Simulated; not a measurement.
One geometry of Au(tfac)(C3H6) (C₈H₁₀AuF₃O₂), several levels of theory.

```yaml
crystal:
  periodic: [false, false, false]
  atoms:
    - {symbol: Au, position_ang: [-0.916614, -0.805048, 0.193094]}
    - {symbol: O, position_ang: [1.236296, -0.440771, 0.088059]}
    - {symbol: C, position_ang: [1.851831, 0.673890, 0.155106]}
    - {symbol: C, position_ang: [3.363533, 0.607109, 0.063722]}
    - {symbol: C, position_ang: [1.249703, 1.951382, 0.304532]}
    - {symbol: C, position_ang: [-0.127960, 2.191729, 0.404477]}
    - {symbol: C, position_ang: [-0.542392, 3.678381, 0.555486]}
    - {symbol: F, position_ang: [-0.135602, 4.397816, -0.519717]}
    - {symbol: F, position_ang: [0.039029, 4.228498, 1.650229]}
    - {symbol: F, position_ang: [-1.869565, 3.816675, 0.672829]}
    - {symbol: O, position_ang: [-1.099534, 1.371448, 0.388926]}
    - {symbol: H, position_ang: [3.684459, -0.438182, -0.096598]}
    - {symbol: H, position_ang: [3.822936, 0.993064, 0.997511]}
    - {symbol: H, position_ang: [3.734549, 1.242255, -0.766762]}
    - {symbol: H, position_ang: [1.917405, 2.823520, 0.345137]}
    - {symbol: C, position_ang: [-2.660300, -1.961333, 0.197058]}
    - {symbol: C, position_ang: [-1.523043, -2.821745, 0.032890]}
    - {symbol: C, position_ang: [-1.170155, -3.495410, -1.272607]}
    - {symbol: H, position_ang: [-3.302804, -1.728590, -0.671184]}
    - {symbol: H, position_ang: [-3.157113, -1.880191, 1.179057]}
    - {symbol: H, position_ang: [-1.155775, -3.345754, 0.936175]}
    - {symbol: H, position_ang: [-0.074019, -3.618626, -1.382447]}
    - {symbol: H, position_ang: [-1.619612, -4.512426, -1.307537]}
    - {symbol: H, position_ang: [-1.545265, -2.927671, -2.147465]}
basis:
  gaussian: {orbitals: def2-SVP, initial_orbitals: start.molden}
correlation: {method: mp2}
scf: {omitted_lower_state_checks: [starts]}
output: {orbitals: {seedname: orbitals}}
```

The file start.molden holds the orbitals of an earlier run on this structure, at another level or in another basis.

```sh
$ dft run in.yaml --threads 6 --pin off --events-out ev --progress --plain --max-ram 7833MiB
```

Shortened log:

```
Functional definition: HF
2668 factors; integrals over basis functions are off by at most 1.4e-3 eV
mean field evaluation 1: about -24241.7098 eV, gradient 3.9e1 eV
mean field evaluation 2: about -24244.4370 eV, gradient 2.5e0 eV
mean field evaluation 4: about -24245.1635 eV, gradient 1.7e0 eV
mean field evaluation 8: about -24245.1722 eV, gradient 2.5e-4 eV
mean field -24245.17221803 eV, -890.9936450448 hartree, gradient 4.2e-6 eV, S^2 0.000000; 0 other end points of the search recorded, 0 dependent functions left out
13 core orbitals not correlated: weight in the atoms' cores, before any rotation towards them, 1.000 or more for the frozen orbitals, at most 0.000 for the correlated occupied ones
reference -24245.17221803 eV, -890.9936450448 hartree; 47, 47 occupied and 204, 204 virtual orbitals, 2668 factors
second order -65.10496424 eV of doubles, -0.00000000 eV of singles
Total energy: -24310.27718227 eV, -893.3862083507 hartree
Checks for a lower state left out: starts
```

Hardware: 6 threads of Intel Xeon on a shared host. Wall time 16 s, peak host memory 1 GiB.

Geometry: PBE-D4/def2-SVP.

In the def2 sets Au takes a core potential; there is no spin–orbit coupling. Correlated methods freeze 13 core orbitals; core or outer-core shells of Au are correlated, in sets that lack core-valence functions.
